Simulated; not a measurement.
Reactions of `C[CH2][AlH2]`.

Program: an electronic-structure code. Geometries: PBE0-D4/def2-TZVP. ΔE: electronic, gas phase. CBS: MP2 limit from def2 TZ/QZ plus the TZ coupled-cluster correction, frozen cores. This one scheme is used for every species. Functionals use def2-TZVPP. B3LYP here is the variant with VWN-RPA as its local correlation; programs differ in this. For Br outer-core shells are correlated without core-valence functions, which leaves a few kJ/mol of doubt a bond. Scalar relativity is left out up to krypton. Each species was taken in one conformer, which may not be the lowest. Close contacts that the SMILES don't draw, and that count in the energies: H···Al 1.86 Å in `N[SiH2]B[CH2][AlH2]`.

| reaction | CCSD(T)/CBS(def2) (kJ/mol) |
| --- | --- |
| `C[CH2][AlH2]` + HBr → `[AlH2][Br]` + ethane | -187 |
| `C[CH2][AlH2]` + `O[SiH2]S` → `[AlH2][O][SiH2]S` + ethane | -182 |
| `C[CH2][AlH2]` + HCl → `[AlH2][CH2]Cl` + CH₄ | 10 |
| `C[CH2][AlH2]` + `CB[SiH2]N` → `N[SiH2]B[CH2][AlH2]` + ethane | ? |
| `C[CH2][AlH2]` + `CB(F)[SiH2]F` → `CB(F)[SiH2][AlH2]` + `CCF` | 172 |
| `C[CH2][AlH2]` + `OCS` → `[AlH2][CH2]OCS` + CH₄ | ? |
| `C[CH2][AlH2]` + `[SiH3]N[SiH3]` → `[AlH2][N]([SiH3])[SiH3]` + ethane | -127 |

Question: Fill in the missing values. (An estimate is asked.)

Answer: The calculation gave: `C[CH2][AlH2]` + `CB[SiH2]N` → `N[SiH2]B[CH2][AlH2]` + ethane: -90.0 kJ/mol; `C[CH2][AlH2]` + `OCS` → `[AlH2][CH2]OCS` + CH₄: +21.0 kJ/mol.

Largest T1 diagnostic: 0.014, for `CB(F)[SiH2][AlH2]`.

Wall times of runs on species here (2 to 14 atoms): PBE0-D4/def2-TZVPP single point (18 runs), 0.2 to 4.7 s each; PBE0-D4/def2-TZVP vibrational analysis (14 runs), 1.5 s to 3.1 min each. They ran on 2 to 4 threads of various AMD EPYC, Arm Neoverse and Intel Xeon processors (where recorded). Some hosts were shared, and the program was a development build.
